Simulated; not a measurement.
Reaction (formal exchange of groups at a B–O bond): `O=COB(O)S` + `[SiH3][SiH3]` → `OB(S)[SiH2][SiH3]` + `O=CO`

Program: an electronic-structure code. Geometries: PBE0-D4/def2-TZVP. ΔE: electronic, gas phase. CCSD(T)/CBS is the MP2 limit (def2-TZVPP, def2-QZVPP) plus CCSD(T) − MP2 in def2-TZVPP, frozen cores. This one scheme is used for every species. Functionals use def2-TZVPP. B3LYP here is the variant with VWN-RPA as its local correlation; programs differ in this. Each species was taken in one conformer, which may not be the lowest.

```csv
level,ΔE (kcal/mol),difference from CCSD(T)/CBS
PBE-D4,23.4,-4.1
r2SCAN-D4,27.0,-0.5
PBE0-D4,25.2,-2.3
ωB97X-V,27.8,0.3
ωB97M-V,28.4,0.9
PBE,23.9,-3.6
r2SCAN,27.2,-0.3
PBE0,25.8,-1.7
B3LYP,28.5,1.0
HF/def2-TZVPP,33.2,5.7
MP2/def2-TZVPP,28.1,0.6
SCS-MP2/def2-TZVPP,28.8,1.3
CCSD/def2-TZVPP,28.8,1.3
CCSD(T)/def2-TZVPP,28.1,0.6
HF/def2-QZVPP,33.4,5.9
SCS-MP2/def2-QZVPP,28.5,1.0
CCSD(T)/CBS,27.5,0
```

Largest T1 diagnostic among the species: 0.016.

From PBE to PBE0 (25 % exact exchange), in def2-TZVPP and without D4, ΔE moves by +1.9 kcal/mol. In def2-TZVPP, CCSD(T) changes the Hartree–Fock value by −5.2 kcal/mol (the triples alone add −0.7 kcal/mol) and MP2 changes it by −5.2 kcal/mol.

CCSD(T)/CBS has its own doubt, a few kJ/mol and more with outer-core shells, so smaller differences from it don't rank the levels.

Wall times of runs on species here (5 to 12 atoms): PBE-D4/def2-TZVPP single point (4 runs), 1.2 to 2.5 s each on 2 to 4 threads; CCSD(T)/def2-QZVPP single point, 8 min on 2 threads. They ran on various AMD EPYC, Arm Neoverse and Intel Xeon processors (where recorded). Some hosts were shared, so the times are rough. The program was a development build.
